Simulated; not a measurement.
Values are calculated unless marked as measured or tabulated.
Bh4+, 103 electrons, occupied as [Rn] 5f14 6d3.

Code: a radial shooting solver on a logarithmic mesh with Libxc functionals. Model: Dirac Kohn-Sham, PBEsol, spin-unpolarised, spherical densities, point nucleus; open shells fill j = l - 1/2 first.

Energy parts (hartree):
| part | energy |
|---|---|
| total | -41872.4638 |
| kinetic | 57858.1982 |
| electron-nucleus | -114091.5762 |
| Hartree | 14992.3422 |
| exchange-correlation | -631.4281 |

Orbitals (lengths in bohr, moments of r in powers of bohr):
orbital  occ.  eigenvalue (hartree)   <1/r>
1s1/2       2             -6253.078   169.7
2s1/2       2             -1243.958   44.60
2p1/2       2             -1203.604   44.28
2p3/2       4             -894.3172   27.21
3s1/2       2             -329.6491   15.74
3p1/2       2             -311.6569   15.57
3p3/2       4             -237.6256   11.02
3d3/2       4             -211.5871   10.92
3d5/2       6             -198.2811   10.19
4s1/2       2             -92.51923   6.703
4p1/2       2             -84.14468   6.564
4p3/2       4             -63.44471   5.012
4d3/2       4             -50.96740   4.844
4d5/2       6             -47.48366   4.583
4f5/2       6             -31.05757   4.362
4f7/2       8             -30.05327   4.264
5s1/2       2             -23.82670   3.072
5p1/2       2             -20.25007   2.948
5p3/2       4             -14.54770   2.346
5d3/2       4              -9.50112   2.135
5d5/2       6              -8.67934   2.026
6s1/2       2              -5.09035   1.317
6p1/2       2              -3.91651   1.195
5f5/2       6              -2.89754   1.598
6p3/2       4              -2.87194  0.9453
5f7/2       8              -2.74684   1.555
6d3/2       3              -1.58594  0.7157
6d5/2       0              -1.49888  0.6780

The highest occupied level is 6d3/2 at -43.156 eV. The density falls to 0.001 e/bohr^3 at r = 3.37 bohr.

The run behind this took 0.18 s of wall time on one thread (processor not recorded).
